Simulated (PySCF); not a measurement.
Al(H)(Me)2(OH2) (C2H9AlO), SMILES O.[CH3][AlH][CH3] (of its parts, which are bonded in the computed structure), neutral, multiplicity 1.

The structure is a stationary point at ωB97X-D3(BJ)/def2-SVP. The structure was generated by enumeration; whether it is a known compound was not checked.

These are ωB97X-D3(BJ)/def2-SVP run with PySCF values and carry that method's errors.

Frequencies are harmonic and unscaled.

```json
[
 {"mode": "1", "ν (cm⁻¹)": "85", "IR (km/mol)": "39.0", "Raman (Å⁴/amu)": "1.4", "depolarisation": "0.75", "moving atoms (share of kinetic energy)": "H 93 %"},
 {"mode": "2", "ν (cm⁻¹)": "97", "IR (km/mol)": "1.2", "Raman (Å⁴/amu)": "0.1", "depolarisation": "0.75", "moving atoms (share of kinetic energy)": "H 98 %"},
 {"mode": "3", "ν (cm⁻¹)": "110", "IR (km/mol)": "0.4", "Raman (Å⁴/amu)": "0.1", "depolarisation": "0.72", "moving atoms (share of kinetic energy)": "H 94 %"},
 {"mode": "4", "ν (cm⁻¹)": "145", "IR (km/mol)": "5.4", "Raman (Å⁴/amu)": "0.9", "depolarisation": "0.75", "moving atoms (share of kinetic energy)": "H 32 %, C 29 %, O 28 %, Al 11 %"},
 {"mode": "5", "ν (cm⁻¹)": "155", "IR (km/mol)": "10.4", "Raman (Å⁴/amu)": "0.9", "depolarisation": "0.74", "moving atoms (share of kinetic energy)": "H 40 %, C 32 %, O 17 %, Al 10 %"},
 {"mode": "6", "ν (cm⁻¹)": "181", "IR (km/mol)": "0.8", "Raman (Å⁴/amu)": "0.8", "depolarisation": "0.73", "moving atoms (share of kinetic energy)": "H 38 %, Al 33 %, C 24 %"},
 {"mode": "7", "ν (cm⁻¹)": "370", "IR (km/mol)": "15.9", "Raman (Å⁴/amu)": "0.5", "depolarisation": "0.03", "moving atoms (share of kinetic energy)": "O 56 %, Al 32 %, H 10 %"},
 {"mode": "8", "ν (cm⁻¹)": "409", "IR (km/mol)": "297.8", "Raman (Å⁴/amu)": "1.6", "depolarisation": "0.75", "moving atoms (share of kinetic energy)": "H 90 %, O 9 %"},
 {"mode": "9", "ν (cm⁻¹)": "452", "IR (km/mol)": "25.7", "Raman (Å⁴/amu)": "1.3", "depolarisation": "0.75", "moving atoms (share of kinetic energy)": "H 91 %"},
 {"mode": "10", "ν (cm⁻¹)": "517", "IR (km/mol)": "32.0", "Raman (Å⁴/amu)": "1.3", "depolarisation": "0.74", "moving atoms (share of kinetic energy)": "H 92 %"},
 {"mode": "11", "ν (cm⁻¹)": "567", "IR (km/mol)": "4.3", "Raman (Å⁴/amu)": "13.7", "depolarisation": "0.12", "moving atoms (share of kinetic energy)": "C 55 %, H 33 %, Al 12 %"},
 {"mode": "12", "ν (cm⁻¹)": "594", "IR (km/mol)": "14.5", "Raman (Å⁴/amu)": "2.2", "depolarisation": "0.26", "moving atoms (share of kinetic energy)": "H 68 %, C 25 %"},
 {"mode": "13", "ν (cm⁻¹)": "654", "IR (km/mol)": "13.9", "Raman (Å⁴/amu)": "6.2", "depolarisation": "0.63", "moving atoms (share of kinetic energy)": "H 47 %, C 31 %, Al 20 %"},
 {"mode": "14", "ν (cm⁻¹)": "687", "IR (km/mol)": "8.6", "Raman (Å⁴/amu)": "3.6", "depolarisation": "0.74", "moving atoms (share of kinetic energy)": "H 70 %, C 17 %, Al 8 %"},
 {"mode": "15", "ν (cm⁻¹)": "739", "IR (km/mol)": "125.9", "Raman (Å⁴/amu)": "2.3", "depolarisation": "0.48", "moving atoms (share of kinetic energy)": "H 67 %, C 22 %, Al 12 %"},
 {"mode": "16", "ν (cm⁻¹)": "756", "IR (km/mol)": "219.5", "Raman (Å⁴/amu)": "4.7", "depolarisation": "0.65", "moving atoms (share of kinetic energy)": "H 74 %, Al 13 %, C 11 %"},
 {"mode": "17", "ν (cm⁻¹)": "789", "IR (km/mol)": "324.4", "Raman (Å⁴/amu)": "2.1", "depolarisation": "0.73", "moving atoms (share of kinetic energy)": "H 71 %, Al 18 %, C 10 %"},
 {"mode": "18", "ν (cm⁻¹)": "1230", "IR (km/mol)": "38.5", "Raman (Å⁴/amu)": "1.0", "depolarisation": "0.08", "moving atoms (share of kinetic energy)": "H 78 %, C 22 %"},
 {"mode": "19", "ν (cm⁻¹)": "1232", "IR (km/mol)": "34.1", "Raman (Å⁴/amu)": "0.8", "depolarisation": "0.25", "moving atoms (share of kinetic energy)": "H 79 %, C 21 %"},
 {"mode": "20", "ν (cm⁻¹)": "1438", "IR (km/mol)": "0.6", "Raman (Å⁴/amu)": "20.3", "depolarisation": "0.75", "moving atoms (share of kinetic energy)": "H 95 %"},
 {"mode": "21", "ν (cm⁻¹)": "1441", "IR (km/mol)": "0.2", "Raman (Å⁴/amu)": "6.0", "depolarisation": "0.75", "moving atoms (share of kinetic energy)": "H 95 %"},
 {"mode": "22", "ν (cm⁻¹)": "1446", "IR (km/mol)": "2.2", "Raman (Å⁴/amu)": "12.4", "depolarisation": "0.75", "moving atoms (share of kinetic energy)": "H 95 %"},
 {"mode": "23", "ν (cm⁻¹)": "1449", "IR (km/mol)": "1.7", "Raman (Å⁴/amu)": "11.0", "depolarisation": "0.75", "moving atoms (share of kinetic energy)": "H 96 %"},
 {"mode": "24", "ν (cm⁻¹)": "1611", "IR (km/mol)": "88.8", "Raman (Å⁴/amu)": "4.0", "depolarisation": "0.67", "moving atoms (share of kinetic energy)": "H 93 %"},
 {"mode": "25", "ν (cm⁻¹)": "1848", "IR (km/mol)": "315.9", "Raman (Å⁴/amu)": "110.5", "depolarisation": "0.12", "moving atoms (share of kinetic energy)": "H 97 %"},
 {"mode": "26", "ν (cm⁻¹)": "3033", "IR (km/mol)": "11.8", "Raman (Å⁴/amu)": "121.1", "depolarisation": "0.01", "moving atoms (share of kinetic energy)": "H 97 %"},
 {"mode": "27", "ν (cm⁻¹)": "3042", "IR (km/mol)": "8.9", "Raman (Å⁴/amu)": "139.6", "depolarisation": "0.00", "moving atoms (share of kinetic energy)": "H 97 %"},
 {"mode": "28", "ν (cm⁻¹)": "3121", "IR (km/mol)": "23.5", "Raman (Å⁴/amu)": "84.7", "depolarisation": "0.74", "moving atoms (share of kinetic energy)": "H 91 %, C 9 %"},
 {"mode": "29", "ν (cm⁻¹)": "3126", "IR (km/mol)": "13.9", "Raman (Å⁴/amu)": "86.4", "depolarisation": "0.74", "moving atoms (share of kinetic energy)": "H 91 %, C 9 %"},
 {"mode": "30", "ν (cm⁻¹)": "3130", "IR (km/mol)": "21.1", "Raman (Å⁴/amu)": "99.1", "depolarisation": "0.75", "moving atoms (share of kinetic energy)": "H 91 %, C 9 %"},
 {"mode": "31", "ν (cm⁻¹)": "3139", "IR (km/mol)": "19.9", "Raman (Å⁴/amu)": "96.1", "depolarisation": "0.75", "moving atoms (share of kinetic energy)": "H 91 %, C 9 %"},
 {"mode": "32", "ν (cm⁻¹)": "3827", "IR (km/mol)": "88.5", "Raman (Å⁴/amu)": "56.2", "depolarisation": "0.09", "moving atoms (share of kinetic energy)": "H 96 %"},
 {"mode": "33", "ν (cm⁻¹)": "3919", "IR (km/mol)": "156.0", "Raman (Å⁴/amu)": "27.3", "depolarisation": "0.75", "moving atoms (share of kinetic energy)": "H 93 %"}
]
```
